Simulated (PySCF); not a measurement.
Isomers of C8H8O, from PBE0-D3(BJ)/def2-SVP geometry optimisation, gas phase (PySCF). One conformer each, no zero-point energy, no frequencies.

Question: Which is lower in electronic energy at this level?
A. `[O:1]=[CH:2][CH2:3][c:4]1[cH:5][cH:6][cH:7][cH:8][cH:9]1` with O1–C2–C3–C4 -125°, C2–C3–C4–C5 -99°: A = 4092, B = 980.6, C = 857.4 MHz, dipole 2.62 D
B. `Cc1cccccc1=O`: A = 2657, B = 1617, C = 1012 MHz, dipole 3.71 D

Answer: A. That is `O=CCC1=CC=CC=C1`, 15.5 kcal/mol below the other.

| SMILES | mapped SMILES | E (Eh) | relative (kcal/mol) | relative (kJ/mol) | dipole (D) |
| --- | --- | --- | --- | --- | --- |
| O=CCc1ccccc1 | [O:1]=[CH:2][CH2:3][c:4]1[cH:5][cH:6][cH:7][cH:8][cH:9]1 | -384.16790 | 0.0 | 0.0 | 2.62 |
| Cc1cccccc1=O | [CH3:1][c:2]1[cH:3][cH:4][cH:5][cH:6][cH:7][c:8]1=[O:9] | -384.14318 | 15.5 | 64.9 | 3.71 |

Of two timed runs behind this (PBE0-D3(BJ)/def2-SVP geometry optimisation; inputs of 17 atoms), the shorter took 62 s of wall time and the longer 2.5 min, on one thread (processor not recorded).
